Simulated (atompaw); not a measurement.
Logarithmic derivatives: copper (Cu), PAW (atompaw)

| Property | Result |
| --- | --- |
| Element | Cu (Z = 29) |
| Generator | atompaw 4.2.0.5 |
| Type | PAW |
| Functional | LDA (PW92) |
| Relativity | scalar-relativistic |
| Frozen core | [Ne] 3s2 |
| Valence charge | 17 |
| Reference configuration | 3p6 3d10 4s0.5 4p0 (charge +0.5) |
| Partial waves | 4s (bound): rc 1.95 bohr; 4s channel at 3.6 Ry: rc 1.95 bohr; 3p (bound): rc 1.15 bohr; 4p (bound, empty): rc 1.95 bohr; 3d (bound): rc 1.60 bohr; 3d channel at 0.05 Ry: rc 1.60 bohr |
| Local potential | vpsmatchnc scheme with l = 3 at 0 Ry, radius 1.60 bohr |
| Core correction | smooth core density matched at 1.50 bohr |
| Augmentation charge | besselshape compensation charge, radius 1.90 bohr; PAW radius 1.95 bohr; waves and projectors: custom rrkj gramschmidtortho |

The phase is arctan(r·u′/u) with u = r·R(r), unwrapped; energies in Ry, scanned from -8 to 5 Ry. A pole is an energy at which the radial function vanishes at the test radius. The pseudo phase is shifted by a multiple of π to meet the all-electron one at the reference energy, and phase errors are pseudo minus all-electron; the curves can meet again beyond the range given. Levels narrower than the energy grid can be missing from the lists of poles.

Q: For each channel, where are the poles, and over which energies does the pseudopotential scatter like the atom?

A:

```
channel  radius (bohr)  reference energy (Ry)  poles, all-electron  poles, pseudo  unbroken range about the reference energy with phases within 0.05 rad  phase error 1 Ry above the reference energy (rad)
      s           1.95                  -0.62                 3.96    -6.94, 3.96                                                             above -6.9                                             -0.001
      p           1.95                  -0.26                -5.53    -5.53, 3.43                                                              below 1.4                                             -0.018
      d           1.95                  -0.70                -0.35          -0.35                                                        the whole range                                             +0.000
```

Note: ghost state, extra bound levels that the all-electron valence spectrum of the same l lacks: s at -94.3 eV. A true bound ghost makes a file unfit for plane-wave use.

Phases in the s channel:

| E (Ry) | all-electron | pseudo |
| --- | --- | --- |
| -8.00 | 1.387 | 4.511 |
| -7.76 | 1.379 | 4.507 |
| -7.52 | 1.373 | 4.502 |
| -7.28 | 1.367 | 4.496 |
| -7.04 | 1.361 | 4.481 |
| -6.80 | 1.356 | 1.363 |
| -6.56 | 1.350 | 1.350 |
| -6.32 | 1.344 | 1.343 |
| -6.08 | 1.338 | 1.336 |
| -5.84 | 1.331 | 1.329 |
| -5.60 | 1.324 | 1.322 |
| -5.36 | 1.317 | 1.315 |
| -5.12 | 1.309 | 1.307 |
| -4.88 | 1.300 | 1.298 |
| -4.64 | 1.290 | 1.289 |
| -4.40 | 1.280 | 1.278 |
| -4.16 | 1.268 | 1.266 |
| -3.92 | 1.255 | 1.253 |
| -3.68 | 1.240 | 1.239 |
| -3.44 | 1.223 | 1.222 |
| -3.20 | 1.204 | 1.203 |
| -2.96 | 1.182 | 1.181 |
| -2.72 | 1.157 | 1.156 |
| -2.48 | 1.126 | 1.125 |
| -2.24 | 1.090 | 1.089 |
| -2.00 | 1.045 | 1.044 |
| -1.76 | 0.989 | 0.989 |
| -1.52 | 0.917 | 0.917 |
| -1.28 | 0.824 | 0.823 |
| -1.04 | 0.698 | 0.698 |
| -0.80 | 0.526 | 0.526 |
| -0.56 | 0.294 | 0.294 |
| -0.32 | 0.004 | 0.003 |
| -0.08 | -0.312 | -0.312 |
| 0.16 | -0.596 | -0.597 |
| 0.40 | -0.820 | -0.821 |
| 0.64 | -0.986 | -0.987 |
| 0.88 | -1.108 | -1.109 |
| 1.12 | -1.199 | -1.200 |
| 1.36 | -1.269 | -1.270 |
| 1.60 | -1.325 | -1.325 |
| 1.84 | -1.369 | -1.370 |
| 2.08 | -1.406 | -1.406 |
| 2.32 | -1.437 | -1.438 |
| 2.56 | -1.464 | -1.464 |
| 2.80 | -1.487 | -1.487 |
| 3.04 | -1.508 | -1.508 |
| 3.28 | -1.526 | -1.526 |
| 3.52 | -1.543 | -1.543 |
| 3.76 | -1.559 | -1.559 |
| 4.00 | -1.573 | -1.573 |
| 4.24 | -1.587 | -1.587 |
| 4.48 | -1.599 | -1.599 |
| 4.72 | -1.612 | -1.612 |
| 4.96 | -1.624 | -1.624 |

The atompaw run behind this took 2.3 s (wall time) on one thread (processor not recorded).
